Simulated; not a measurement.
Two isomers of C2H6BN: A = `C=NBC`, B = `BN=CC`.

Computed with an electronic-structure code on PBE0-D4/def2-TZVP structures; ΔE is electronic, products minus reactants. CCSD(T)/CBS adds triple-zeta CCSD(T) − MP2 to the extrapolated MP2 energy (def2 sets, frozen cores). DFT in def2-TZVPP. B3LYP here is the variant with VWN-RPA as its local correlation; programs differ in this. Each species was taken in one conformer, which may not be the lowest.

**Question.** Which is lower in electronic energy at CCSD(T)/CBS, and by how much? (Estimate.)

**Answer.** The calculation gave: A, by 17.0 kJ/mol.

**Question.** Give E(B) − E(A) in kJ/mol with CCSD/def2-TZVPP, B3LYP, B3LYP-D4, CCSD(T)/def2-SVP, r2SCAN-D4, LDA (SPW92), MP2/def2-TZVPP. (An estimate is asked.)

**Answer.** The program gave: CCSD/def2-TZVPP 17.0, B3LYP 15.4, B3LYP-D4 15.1, CCSD(T)/def2-SVP 14.4, r2SCAN-D4 16.1, LDA (SPW92) 12.5, MP2/def2-TZVPP 16.4. None reverses the order clearly.

**Question.** Does the order hold for the free energy at 298.15 K (harmonic terms from PBE0-D4)? (Best estimate.)

**Answer.** The program gave: Yes: G(B) − G(A) = +17.0 kJ/mol, for one conformer each.

Largest T1 diagnostic: 0.015.

Leaving LDA and LC-ωPBE aside and taking each functional with its dispersion term where it has one, the values, not all of them listed here, spread over 3.9 kJ/mol, from CAM-B3LYP-D4 to B97M-V.

Wall times of runs on species here (10 atoms): PBE0-D4/def2-TZVPP single point (2 runs), 1.4 to 2 s each; CCSD(T)/def2-SVP single point (2 runs), 1.8 to 2.5 s each; B97M-V/def2-TZVPP single point (2 runs), 3.7 to 7.5 s each; PBE0-D4/def2-TZVP vibrational analysis (2 runs), 61 s to 1.7 min each. They ran on 2 threads of Arm Neoverse V2 or Intel Xeon 6975P-C. The hosts were shared, and the program was a development build.
